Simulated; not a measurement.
Reactions of C2H5NSi (`C#C[SiH2]N`).

Program: an electronic-structure code. Geometries: PBE0-D4/def2-TZVP. ΔE: electronic, gas phase. CCSD(T)/CBS adds triple-zeta CCSD(T) − MP2 to the extrapolated MP2 energy (def2 sets, frozen cores). This one scheme is used for every species. For Ge, Se outer-core shells are correlated without core-valence functions, which leaves a few kJ/mol of doubt a bond. Scalar relativity is left out up to krypton. Each species was taken in one conformer, which may not be the lowest.

(1) Order these by ΔE at CCSD(T)/CBS, lowest first. (An estimate is asked.)
A. `C#C[SiH2]N` + H₂S → `C#C[SiH2]S` + NH₃
B. `C#C[SiH2]N` + `N[SiH](N)Cl` → `N[SiH2]N[SiH](N)Cl` + acetylene
C. `C#C[SiH2]N` + PH₃ → `N[SiH2]P` + acetylene
D. `C#C[SiH2]N` + silanol → `C#CO[SiH3]` + `N[SiH3]`
E. `C#C[SiH2]N` + `FB[SeH]` → `C#C[Se]BF` + `N[SiH3]`
F. `C#C[SiH2]N` + `C[SiH3]` → `C#C[SiH2][SiH2]C` + NH₃
G. `C#C[SiH2]N` + `[NH2][GeH2][OH]` → `N[SiH2][O][GeH2][NH2]` + acetylene

Largest T1 diagnostic: 0.013, for `C#C`.

Answers

(1) G (-21.9 kcal/mol), B (-8.1 kcal/mol), A (-1.4 kcal/mol), C (+6.1 kcal/mol), F (+11.6 kcal/mol), E (+21.2 kcal/mol), D (+33.8 kcal/mol).

Wall-clock times of runs on species here: PBE0-D4/def2-TZVP vibrational analysis (15 runs), 2.9 s to 2.8 min each. They ran on 2 to 4 threads of various AMD EPYC, Arm Neoverse and Intel Xeon processors (where recorded). Some shared hosts; development build.
